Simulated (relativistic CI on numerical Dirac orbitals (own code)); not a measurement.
## Energy levels of Lv XIV

Computed by Dirac-Coulomb-Breit CI, orbitals from a KLI potential per configuration, model QED (radiative potential, 1s self-energy scaled to tabulated hydrogen-like ionisation energies up to Z = 110 and extrapolated), unscaled Slater integrals (own radial code, finite nucleus).

Configuration list (outside the closed core [Xe] 4f14 5d10): 5f14 6s2 6p6 6d3, 5f14 6s2 6p6 6d2 7s, 5f14 6s2 6p6 6d2 6f, 5f14 6s2 6p5 6d4, 5f14 6s2 6p6 6d2 7p, 5f14 6s2 6p6 6d 7s 7p, 5f14 6s2 6p6 6d 6f 7s, 5f14 6s2 6p6 6d2 6g, 5f14 6s2 6p6 6d2 5g, 5f14 6s2 6p6 6d2 7d, 5f14 6s2 6p5 6d3 6f, 5f14 6s2 6p6 6d2 8s, 5f14 6s2 6p6 6d 5g 7p, 5f14 6s 6p6 6d4, 5f14 6s2 6p6 6d 5g 6f, 5f14 6s2 6p5 6d3 7s, 5f14 6s2 6p6 6d2 8p, 5f13 6s2 6p6 6d3 5g, 5f13 6s2 6p6 6d4, 5f14 6s2 6p6 6d2 7f, 5f14 6s2 6p6 6d 6g 7p, 5f14 6s2 6p6 6d2 9s, 5f14 6s2 6p6 6d 6f 6g, 5f14 6s2 6p6 6d 7s2, 5f14 6s2 6p6 6f 7s2, 5f14 6s2 6p6 7s2 7p, 5f14 6s2 6p6 6g 7s2, 5f14 6s2 6p6 5g 7s2, 5f14 6s2 6p6 6d 6f2, 5f14 6s2 6p6 6f2 7s, 5f14 6s2 6p6 6f3, 5f14 6s2 6p6 6f2 7p, 5f14 6s2 6p6 6f2 6g, 5f14 6s2 6p6 5g 6f2, 5f14 6s2 6p6 6d 5g2, 5f14 6s2 6p6 5g2 7s, 5f14 6s2 6p6 5g2 6f, 5f14 6s2 6p6 5g2 7p, 5f14 6s2 6p6 5g2 6g, 5f14 6s2 6p6 5g3, 5f14 6s2 6p6 6d 5g 7s, 5f14 6s2 6p6 5g 6f 7s, 5f14 6s2 6p6 5g 7s 7p, 5f14 6s2 6p6 5g 6g 7s, 5f14 6s2 6p6 6d 7p2, 5f14 6s2 6p6 7s 7p2, 5f14 6s2 6p6 6f 7p2, 5f14 6s2 6p6 7p3, 5f14 6s2 6p6 6g 7p2, 5f14 6s2 6p6 5g 7p2, 5f14 6s2 6p6 6d 6f 7p, 5f14 6s2 6p6 6f 7s 7p, 5f14 6s2 6p6 6f 6g 7p, 5f14 6s2 6p6 5g 6f 7p, 5f14 6s2 6p6 6d 6g 7s, 5f14 6s2 6p6 6f 6g 7s, 5f14 6s2 6p6 6g 7s 7p, 5f14 6s2 6p6 6g2 7s, 5f14 6p6 6d5, 5f14 6p5 6d6, 5f14 6s 6p6 6d2 7s2, 5f14 6s 6p6 6d 6f 7s2, 5f14 6s 6p6 6d 7s2 7p, 5f14 6s 6p6 6d 6g 7s2, 5f14 6s 6p6 6d 5g 7s2. Double excitations out of closed p, d and f shells are left out; levels of such configurations are missing from the list, as are those of other unlisted configurations, and high levels can miss mixing partners. These lack a partner that the ground configuration has and come out too high: 5f14 6s2 6p6 6d2 7d, 5f14 6s2 6p5 6d3 6f, 5f14 6s2 6p6 6d2 8s, 5f14 6s2 6p5 6d3 7s, 5f14 6s2 6p6 6d2 8p.

The lowest level is 5f14 6s2 6p6 6d3 4F_3/2, with 49 % of that term; Hund's rules for 5f14 6s2 6p6 6d3 give 4F with J = 3/2, in agreement.

| No. | Configuration | Term | J | E (cm⁻¹) | % | Next component (%) | Landé g |
| --- | --- | --- | --- | --- | --- | --- | --- |
| 1 | 5f14 6s2 6p6 6d3 | 4F | 3/2 | 0 | 49 | 36 2D | 0.698 |
| 2 | 5f14 6s2 6p6 6d3 | 4F | 5/2 | 49718 | 83 | 14 2D | 1.056 |
| 3 | 5f14 6s2 6p6 6d3 | 4P | 3/2 | 56883 | 38 | 30 4F | 1.197 |
| 4 | 5f14 6s2 6p6 6d3 | 2G | 7/2 | 61722 | 47 | 37 4F | 1.057 |
| 5 | 5f14 6s2 6p6 6d3 | 2H | 9/2 | 62614 | 44 | 42 2G | 1.052 |
| 6 | 5f14 6s2 6p6 6d3 | 4P | 1/2 | 62988 | 57 | 42 2P | 1.812 |
| 7 | 5f14 6s2 6p6 6d3 | 4P | 5/2 | 88926 | 41 | 36 2D | 1.293 |
| 8 | 5f14 6s2 6p6 6d3 | 4F | 7/2 | 110790 | 61 | 35 2G | 1.110 |
| 9 | 5f14 6s2 6p6 6d3 | 4F | 9/2 | 116164 | 51 | 41 2H | 1.141 |
| 10 | 5f14 6s2 6p6 6d3 | 4P | 3/2 | 121750 | 41 | 38 2D | 1.142 |
| 11 | 5f14 6s2 6p6 6d3 | 2P | 1/2 | 123790 | 56 | 42 4P | 1.523 |
| 12 | 5f14 6s2 6p6 6d3 | 2D | 5/2 | 127667 | 40 | 33 4P | 1.256 |
| 13 | 5f14 6s2 6p6 6d3 | 2H | 11/2 | 127726 | 99 | 1 5f14 6s2 6p5 6d3 6f 2H | 1.090 |
| 14 | 5f14 6s2 6p6 6d3 | 2D | 5/2 | 136067 | 46 | 38 2F | 1.109 |
| 15 | 5f14 6s2 6p6 6d3 | 2F | 7/2 | 137911 | 80 | 17 2G | 1.100 |
| 16 | 5f14 6s2 6p6 6d3 | 2D | 3/2 | 160409 | 68 | 24 2P | 0.947 |
| 17 | 5f14 6s2 6p6 6d3 | 2G | 9/2 | 176746 | 51 | 34 4F | 1.159 |
| 18 | 5f14 6s2 6p6 6d3 | 2D | 3/2 | 193008 | 54 | 31 2P | 1.077 |
| 19 | 5f14 6s2 6p6 6d3 | 2D | 5/2 | 206632 | 62 | 21 2F | 1.169 |
| 20 | 6d2(3F) 7s | 4F | 3/2 | 251556 | 79 | 18 2D | 0.492 |
| 21 | 6d2(3F) 7s | 4F | 5/2 | 258400 | 47 | 27 2F | 1.039 |
| 22 | 6d2(3P) 7s | 4P | 1/2 | 281146 | 62 | 25 2S | 2.247 |
| 23 | 6d2(3F) 7s | 4F | 7/2 | 309401 | 88 | 10 2F | 1.223 |
| 24 | 6d2(3F) 7s | 4F | 5/2 | 314983 | 50 | 20 2F | 1.108 |
| 25 | 6d2(3P) 7s | 4P | 3/2 | 322155 | 84 | 10 2D | 1.571 |
| 26 | 6d2(3F) 7s | 2F | 5/2 | 326130 | 46 | 38 4P | 1.191 |
| 27 | 6d2(1G) 7s | 2G | 9/2 | 326522 | 56 | 43 4F | 1.206 |
| 28 | 6d2(3P) 7s | 2P | 3/2 | 334172 | 43 | 34 2D | 1.077 |
| 29 | 6d2(1G) 7s | 2G | 7/2 | 334952 | 71 | 28 2F | 0.961 |
| 30 | 6d2(3P) 7s | 2P | 1/2 | 340097 | 73 | 23 4P | 1.160 |
| 31 | 6d2(3F) 7s | 4F | 9/2 | 376177 | 57 | 43 2G | 1.237 |
| 32 | 6d2(1D) 7s | 2D | 5/2 | 386103 | 51 | 41 4P | 1.345 |
| 33 | 6d2(3F) 7s | 2F | 7/2 | 389120 | 61 | 27 2G | 1.084 |
| 34 | 6d2(3F) 7p | 4G° | 5/2 | 390873 | 52 | 36 2F° | 0.746 |
| 35 | 6d2(3P) 7s | 2P | 3/2 | 396778 | 53 | 36 2D | 1.124 |
| 36 | 6d2(3F) 7p | 2D° | 3/2 | 403691 | 41 | 34 4F° | 0.777 |
| 37 | 6d2(1S) 7s | 2S | 1/2 | 417646 | 72 | 15 4P | 1.928 |
| 38 | 6d2(3P) 7p | 4D° | 1/2 | 421922 | 41 | 40 2P° | 0.666 |
| 39 | 6d2(3F) 7p | 4G° | 7/2 | 454457 | 55 | 17 2G° | 1.019 |
| 40 | 6d2(3F) 7p | 4F° | 5/2 | 455223 | 35 | 24 2D° | 1.097 |
| 41 | 6d2(3P) 7p | 4D° | 3/2 | 463941 | 29 | 27 2D° | 1.189 |
| 42 | 6d2(3P) 7p | 4P° | 1/2 | 466965 | 45 | 28 4D° | 1.747 |
| 43 | 6d2(1G) 7p | 2H° | 9/2 | 470164 | 45 | 33 2G° | 1.041 |
| 44 | 6d2(3P) 7p | 2D° | 5/2 | 470604 | 26 | 26 2F° | 1.115 |
| 45 | 6d2(1G) 7p | 2F° | 7/2 | 475454 | 42 | 28 2G° | 1.133 |
| 46 | 6d2(3P) 7p | 4D° | 3/2 | 476111 | 35 | 29 2P° | 1.321 |
| 47 | 6p5 6d4(3P) | 4P° | 3/2 | 492709 | 21 | 17 4D° | 1.516 |
| 48 | 6d2(3F) 7p | 4D° | 7/2 | 523781 | 32 | 30 2F° | 1.209 |
| 49 | 5f14 6s2 6p6 6d 7s2 | 2D | 3/2 | 524088 | 98 | 1 5f14 6s2 6p6 6d 7p2 2D | 0.798 |
| 50 | 6d2(3F) 7p | 2G° | 9/2 | 527972 | 33 | 23 2H° | 1.115 |
| 51 | 6p5 6d4(5D) | 6D° | 5/2 | 530853 | 32 | 21 4D° | 1.529 |
| 52 | 6d2(1D) 7p | 2P° | 3/2 | 531747 | 28 | 24 2D° | 1.357 |
| 53 | 6d2(1D) 7p | 2F° | 5/2 | 533717 | 36 | 28 2D° | 1.104 |
| 54 | 6p5 6d4(5D) | 6D° | 7/2 | 541745 | 27 | 19 4D° | 1.347 |
| 55 | 6p5 6d4(5D) | 4P° | 1/2 | 543376 | 29 | 23 6D° | 1.803 |
| 56 | 6p5 6d4(3F) | 4F° | 9/2 | 545033 | 30 | 18 4G° | 1.270 |
| 57 | 6p5 6d4(3P) | 2D° | 3/2 | 546650 | 26 | 23 4F° | 1.244 |
| 58 | 6p5 6d4(1G) | 2G° | 7/2 | 553316 | 22 | 17 2F° | 1.066 |
| 59 | 6p5 6d4(3F) | 4G° | 11/2 | 556403 | 35 | 22 2H° | 1.191 |
| 60 | 6p5 6d4(3H) | 4G° | 5/2 | 556919 | 27 | 17 2F° | 0.832 |
| 61 | 6d2(1S) 7p | 2P° | 1/2 | 559785 | 73 | 16 4D° | 0.664 |
| 62 | 6p5 6d4(3F) | 4D° | 3/2 | 562896 | 23 | 18 6P° | 1.435 |
| 63 | 6p5 6d4(3G) | 4F° | 5/2 | 564160 | 20 | 20 2F° | 1.024 |
| 64 | 6d2(1D) 6f | 2P° | 1/2 | 570863 | 32 | 17 4D° | 0.959 |
| 65 | 6d2(3F) 6f | 4F° | 3/2 | 571364 | 21 | 20 2D° | 0.808 |
| 66 | 6p5 6d4(3F) | 4D° | 5/2 | 571492 | 24 | 20 4F° | 1.273 |
| 67 | 6d2(3F) 6f | 4I° | 9/2 | 575191 | 35 | 18 2H° | 0.948 |
| 68 | 6d2(3F) 6f | 4H° | 7/2 | 575701 | 46 | 33 2G° | 0.824 |
| 69 | 6p5 6d4(3F) | 4F° | 7/2 | 578650 | 24 | 14 4D° | 1.166 |
| 70 | 6d2(3F) 7p | 4F° | 3/2 | 578885 | 30 | 27 4D° | 0.898 |

Energies count from the lowest computed level; ° marks odd parity. Percentages are summed over parent terms; the parents shown are those of the largest component, closed shells are left out there.

The mean weight of the leading LS term, summed over parents, in these 70 levels is 47 %, and that of the leading jj configuration (from the same eigenvectors) 91 %, so jj coupling describes them better and the LS labels are nominal.

At this charge energies of transitions that change n are usually good to better than 1 %, and those within a shell (Δn = 0) to a few per cent. Terms inside the open d or f shell come out 10 to 20 % too wide with unscaled integrals. Levels and lines within the n = 5 or 6 shells can be off by up to 10 % or somewhat more, and those that change n by about 2 %, since core polarisation is missing.

LS names give the leading component of a level, which can be under half, so a name can repeat, a term be missing and a line seem to break the LS rules.

Timing: the run behind this took 21 s on one thread of Intel Xeon Platinum 8488C (Sapphire Rapids). The host was shared with other jobs, which can slow a run.
